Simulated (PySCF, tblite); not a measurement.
Isomers of C5H11OPSi2. All values are computed: GFN2-xTB (tblite) harmonic vibrations without scaling, gas phase. Errors from tens to a few hundred cm⁻¹ against measured bands are possible. Modes of hydrogen on phosphorus and silicon can be 10 to 20 % off. One conformer each.

Electronic energies: PBE0/pcSseg-1 single points on the GFN2-xTB geometries (PySCF, gas phase).

| SMILES | electronic energy, lowest = 0 (kcal/mol) |
| --- | --- |
| C#C[C@@H](C)[Si@H](C=O)[SiH2]P | 77.1 |
| C[SiH2]P[SiH2]C#CC(C)=O | 45.0 |
| C#C[C@@H]1C[Si@@](C)(P)O[SiH2]1 | 0.0 |
| CC(=O)C#C[Si@H](P)C[SiH3] | 51.7 |

Q: How do GFN2-xTB zero-point energies change the relative energies?

A: 
```
                         SMILES  ZPE (kcal/mol)  of it from modes above 1550 cm⁻¹  electronic (kcal/mol)  with ZPE, lowest = 0 (kcal/mol)  lowest mode (cm⁻¹)  rings
C#C[C@@H]1C[Si@@](C)(P)O[SiH2]1            87.5                              47.2                    0.0                              0.0                 11i      1
        C[SiH2]P[SiH2]C#CC(C)=O            84.2                              47.7                   45.0                             41.8                  13      0
      CC(=O)C#C[Si@H](P)C[SiH3]            82.8                              46.6                   51.7                             46.9                  11      0
 C#C[C@@H](C)[Si@H](C=O)[SiH2]P            83.7                              47.7                   77.1                             73.3                   8      0
```

The zero-point energies span 4.7 kcal/mol, from `CC(=O)C#C[Si@H](P)C[SiH3]` to `C#C[C@@H]1C[Si@@](C)(P)O[SiH2]1`. Slightly imaginary modes are left out of the zero-point energy: `C#C[C@@H]1C[Si@@](C)(P)O[SiH2]1` 11.4i cm⁻¹. The order is unchanged.

Q: And how do the electronic energies of GFN2-xTB itself compare?

A: `C#C[C@@H]1C[Si@@](C)(P)O[SiH2]1` 0.0; `C[SiH2]P[SiH2]C#CC(C)=O` 57.3; `CC(=O)C#C[Si@H](P)C[SiH3]` 65.2; `C#C[C@@H](C)[Si@H](C=O)[SiH2]P` 90.8 kcal/mol, lowest = 0. Against the energies above, taken from the same isomer `C#C[C@@H]1C[Si@@](C)(P)O[SiH2]1`, the largest difference is 13.7 kcal/mol.

Wall-clock times with 20 atoms in the input: PBE0/pcSseg-1 NMR shielding in PySCF (4 runs), 75 s to 1.7 min each. They ran on one thread of Arm Neoverse N1 or Arm Neoverse V1. Each time covers all that its run computed. The hosts were shared with other jobs, which can slow a run.
